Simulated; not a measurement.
Reactions of CH₉N₃Si, SMILES `C[Si](N)(N)N`.

Program: an electronic-structure code. Geometries: PBE0-D4/def2-TZVP. ΔE: electronic, gas phase. CCSD(T)/CBS is the MP2 limit (def2-TZVPP, def2-QZVPP) plus CCSD(T) − MP2 in def2-TZVPP, frozen cores. This one scheme is used for every species. DFT in def2-TZVPP. For Ge outer-core shells are correlated without core-valence functions, which leaves a few kJ/mol of doubt a bond. Scalar relativity is left out up to krypton. Each species was taken in one conformer, which may not be the lowest.

```tsv
reaction	CCSD/CBS(def2) (eV)	B2PLYP (eV)	MP2/CBS(def2) (eV)	ωB97M-V (eV)
`C[Si](N)(N)N` + SiH₄ → `C[Si](N)(N)[SiH3]` + NH₃	0.83	0.84	0.86	0.86
`C[Si](N)(N)N` + `CBS` → `C[Si](N)(N)S` + `CBN`	-0.49	-0.50	-0.51	-0.52
`C[Si](N)(N)N` → `NC[SiH](N)N`	1.77	1.74	1.83	1.75
`C[Si](N)(N)N` + H₂O → `N[Si](N)(N)O` + CH₄	-1.26	-1.33	-1.24	-1.27
`C[Si](N)(N)N` + CH₃SH → `N[SiH](N)N` + `CSC`	0.50	0.47	0.49	0.52
`C[Si](N)(N)N` + `[SiH3][AlH][Cl]` → `N[Si](N)(N)Cl` + `[CH3][AlH][SiH3]`	0.65	0.63	0.64	0.59
`C[Si](N)(N)N` + `NBO` → `N[Si](N)(N)O` + `CBN`	-0.05	-0.03	-0.03	-0.02
`C[Si](N)(N)N` + CH₄ → `C[Si](C)(N)N` + NH₃	0.74	0.77	0.75	0.74
`C[Si](N)(N)N` + `O[SiH](F)[O][GeH3]` → `CO[SiH](F)[O][GeH3]` + `N[SiH](N)N`	1.05	0.99	1.13	1.05
`C[Si](N)(N)N` + `[CH3][Ge][O][SiH3]` → `C[Si](C)(N)N` + `[NH2][Ge][O][SiH3]`	-0.23	-0.28	-0.27	-0.27
```

Problem. Give the CCSD(T)/CBS values in the same order. (Best estimate.)

Solution. Computed: 0.80, -0.50, 1.76, -1.24, 0.50, 0.64, -0.04, 0.73, 1.06, -0.25 eV.

Largest T1 diagnostic: 0.014, for `[NH2][Ge][O][SiH3]`.

Wall-clock times of runs on species here (3 to 15 atoms): PBE0-D4/def2-TZVPP single point (23 runs), 0.2 to 6.5 s each on 2 to 4 threads, plus one NVIDIA H100 GPU for 2 of the runs; PBE0-D4/def2-TZVP vibrational analysis (22 runs), 0.8 s to 7.9 min each on 2 to 4 threads, plus one NVIDIA H100 GPU for one of the runs. They ran on various AMD EPYC, Arm Neoverse and Intel Xeon processors (where recorded). Some hosts and some GPUs were shared, and the program was a development build.
